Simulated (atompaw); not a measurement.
# Po: PAW (atompaw) pseudisation with PBE, scalar-relativistic reference atom.

```
Element                 : polonium
Generator               : atompaw 4.2.0.5
Type                    : PAW
Functional              : PBE
Relativity              : scalar-relativistic
Frozen core             : [Xe] 4f14
Valence charge          : 16
Reference configuration : 5d10 6s2 6p4
Partial waves           : 6s (bound): rc 2.40 bohr; 6s channel at 0.05 Ry: rc 1.95 bohr; 6p (bound): rc 2.40 bohr; 6p channel at 4.85 Ry: rc 2.40 bohr; 5d (bound): rc 1.40 bohr; 5d channel at 0.65 Ry: rc 1.40 bohr
Local potential         : ultrasoft scheme with l = 3 at -0.5 Ry, radius 2.00 bohr
Core correction         : smooth core density matched at 1.60 bohr
Augmentation charge     : sinc compensation charge, radius 2.20 bohr; PAW radius 2.40 bohr; waves and projectors: custom rrkj gramschmidtortho
```

Poles of the logarithmic derivatives, all-electron (AE) and pseudo (PS). s: poles at 0.2 (AE) and -3.3, 0.2 (PS) Ry. p: poles at 2.3 (AE) and 2.3 (PS) Ry. d: poles at -2.3 (AE) and -2.3 (PS) Ry. Test radius 2.41 bohr.

- Cutoffs needed: 70 Ry and 140 Ry (the cutoffs (Ry, on a coarse ladder) from which the occupation-weighted sum of valence levels, in a spherical-Bessel basis at the reference potential, stays within 10 and 1 mRy of its value at 400 Ry)
- Ghost test: ghost state, extra bound levels that the all-electron valence spectrum of the same l lacks: s at -44.4 eV; a true bound ghost makes a file unfit for plane-wave use (spherical-Bessel basis up to 400 Ry, 20 bohr box)
- Lowest eigenvalue of the overlap operator: 0.22 (s channel)
- Overlap eigenvalues printed by atompaw (projector basis): 0.00861, 0.295, 1.46, 2.18, 4.07, 6.13
- Share of each valence orbital outside the PAW sphere: 6s 27 %, 6p 61 %, 5d 1 %

Time and hardware: the atompaw run behind this took 7 s (wall time) on one thread (processor not recorded).
